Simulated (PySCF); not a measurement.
PySCF input (HF/def2-TZVPD):

```python
from pyscf import gto, scf, dft

mol = gto.M(
    atom='''
    C     2.07304060   -0.33808112    0.25238807
    C     0.60253366   -0.33482711    0.08761830
    C    -0.39495890    0.52994390   -0.07614989
    F    -0.56437877    1.82894377   -0.17342072
    O    -1.48254278   -0.28832247   -0.14853914
    C    -0.48759414   -1.38738393    0.02906850
    H     2.37485513   -0.79060317    1.20145341
    H     2.45873052    0.68165878    0.23407819
    H     2.57045911   -0.89596726   -0.54631782
    H    -0.71143745   -1.92946816    0.94672183
    H    -0.51098341   -2.03744479   -0.84438590
    ''',
    basis='def2-tzvpd',
    charge=0,
    spin=0,
    verbose=4,
)

mf = scf.RHF(mol).density_fit(auxbasis='def2-universal-jkfit')
mf.conv_tol = 1e-9
mf.max_cycle = 100
mf.max_memory = 1500
mf.kernel()
if not mf.converged:
    mf = mf.newton()
    mf.kernel(mf.make_rdm1())
mf.analyze()
```

End of the output:

```
Extra cycle  E= -328.740581655141  delta_E= -1.46e-11  |g|= 2.96e-06  |ddm|= 2.66e-05
converged SCF energy = -328.740581655141
**** SCF Summaries ****
Total Energy =                        -328.740581655141227
Nuclear Repulsion Energy =             232.968443229476065
One-electron Energy =                 -912.527932624035543
Two-electron Energy =                  350.818907739418194
Two-electron Coulomb Energy =          391.696878347214295
DFT Exchange-Correlation Energy =      -40.877970607796101
HOMO-LUMO gap [eV] =                    10.982566239383951
**** MO energy ****
MO #1   energy= -26.3374883017512  occ= 2
MO #2   energy= -20.5920156858088  occ= 2
MO #3   energy= -11.3822779634788  occ= 2
MO #4   energy= -11.3057228421264  occ= 2
MO #5   energy= -11.2397672383545  occ= 2
MO #6   energy= -11.2365900015264  occ= 2
MO #7   energy= -1.66357164530028  occ= 2
MO #8   energy= -1.43162022100889  occ= 2
MO #9   energy= -1.08060475141115  occ= 2
MO #10  energy= -0.958318148356703 occ= 2
MO #11  energy= -0.937028862511379 occ= 2
MO #12  energy= -0.807749883259579 occ= 2
MO #13  energy= -0.741852068048879 occ= 2
MO #14  energy= -0.733773992253837 occ= 2
MO #15  energy= -0.6641417836649   occ= 2
MO #16  energy= -0.663963816317774 occ= 2
MO #17  energy= -0.616288471755688 occ= 2
MO #18  energy= -0.590100422388678 occ= 2
MO #19  energy= -0.578361443478606 occ= 2
MO #20  energy= -0.536324584826399 occ= 2
MO #21  energy= -0.507685554607284 occ= 2
MO #22  energy= -0.499527671432498 occ= 2
MO #23  energy= -0.340281064422346 occ= 2
MO #24  energy= 0.0633208039761222 occ= 0
MO #25  energy= 0.0822422033697751 occ= 0
MO #26  energy= 0.0858249617569086 occ= 0
MO #27  energy= 0.111921215689563  occ= 0
MO #28  energy= 0.114694228994295  occ= 0
MO #29  energy= 0.129463101200058  occ= 0
MO #30  energy= 0.134988631428196  occ= 0
MO #31  energy= 0.149907065967036  occ= 0
MO #32  energy= 0.156302012363603  occ= 0
MO #33  energy= 0.164868336824258  occ= 0
MO #34  energy= 0.181784605914118  occ= 0
MO #35  energy= 0.197403190546665  occ= 0
MO #36  energy= 0.199768388530954  occ= 0
MO #37  energy= 0.203284196659431  occ= 0
MO #38  energy= 0.217087211796006  occ= 0
MO #39  energy= 0.217956760882301  occ= 0
MO #40  energy= 0.228618519618671  occ= 0
MO #41  energy= 0.245503501879939  occ= 0
MO #42  energy= 0.270654828301721  occ= 0
MO #43  energy= 0.272582651471735  occ= 0
MO #44  energy= 0.276424457768612  occ= 0
MO #45  energy= 0.295285264951244  occ= 0
MO #46  energy= 0.30063322635725   occ= 0
MO #47  energy= 0.316794672867983  occ= 0
MO #48  energy= 0.3221669282089    occ= 0
MO #49  energy= 0.336326034996114  occ= 0
MO #50  energy= 0.339473314626886  occ= 0
MO #51  energy= 0.349947717270512  occ= 0
MO #52  energy= 0.362794749599459  occ= 0
MO #53  energy= 0.368165357173999  occ= 0
MO #54  energy= 0.368621166580423  occ= 0
MO #55  energy= 0.369853997079995  occ= 0
MO #56  energy= 0.378974831869668  occ= 0
MO #57  energy= 0.390429212016182  occ= 0
MO #58  energy= 0.403470624066618  occ= 0
MO #59  energy= 0.406802627141622  occ= 0
MO #60  energy= 0.411595719497565  occ= 0
MO #61  energy= 0.420607165987858  occ= 0
MO #62  energy= 0.426590219455171  occ= 0
MO #63  energy= 0.428579120227911  occ= 0
MO #64  energy= 0.447975870990769  occ= 0
MO #65  energy= 0.462867093670255  occ= 0
MO #66  energy= 0.472294347731404  occ= 0
MO #67  energy= 0.473128619715726  occ= 0
MO #68  energy= 0.486289570890847  occ= 0
MO #69  energy= 0.493134874589681  occ= 0
MO #70  energy= 0.497988000331247  occ= 0
MO #71  energy= 0.501687375996907  occ= 0
MO #72  energy= 0.503710407937336  occ= 0
MO #73  energy= 0.51380300981884   occ= 0
MO #74  energy= 0.529024912383099  occ= 0
MO #75  energy= 0.542772456561309  occ= 0
MO #76  energy= 0.549148354179711  occ= 0
MO #77  energy= 0.567998179528124  occ= 0
MO #78  energy= 0.569606547448486  occ= 0
MO #79  energy= 0.590293908416343  occ= 0
MO #80  energy= 0.596891994899831  occ= 0
MO #81  energy= 0.608373596234637  occ= 0
MO #82  energy= 0.620840906160833  occ= 0
MO #83  energy= 0.643565213327975  occ= 0
MO #84  energy= 0.66493552482209   occ= 0
MO #85  energy= 0.678610495920766  occ= 0
MO #86  energy= 0.704116868674095  occ= 0
MO #87  energy= 0.706482465727976  occ= 0
MO #88  energy= 0.737054613332178  occ= 0
MO #89  energy= 0.742255701472525  occ= 0
MO #90  energy= 0.750466539980348  occ= 0
MO #91  energy= 0.766870317398954  occ= 0
MO #92  energy= 0.775234443049186  occ= 0
MO #93  energy= 0.77782004366795   occ= 0
MO #94  energy= 0.787352707608816  occ= 0
MO #95  energy= 0.797362026549979  occ= 0
MO #96  energy= 0.81016408857568   occ= 0
MO #97  energy= 0.816895206984219  occ= 0
MO #98  energy= 0.839210620802301  occ= 0
MO #99  energy= 0.839862069188493  occ= 0
MO #100 energy= 0.859732051845374  occ= 0
MO #101 energy= 0.868800571005922  occ= 0
MO #102 energy= 0.873862976289438  occ= 0
MO #103 energy= 0.87853964896185   occ= 0
MO #104 energy= 0.882912940778076  occ= 0
MO #105 energy= 0.886750380342959  occ= 0
MO #106 energy= 0.908846008072123  occ= 0
MO #107 energy= 0.933208456968074  occ= 0
[...]
```
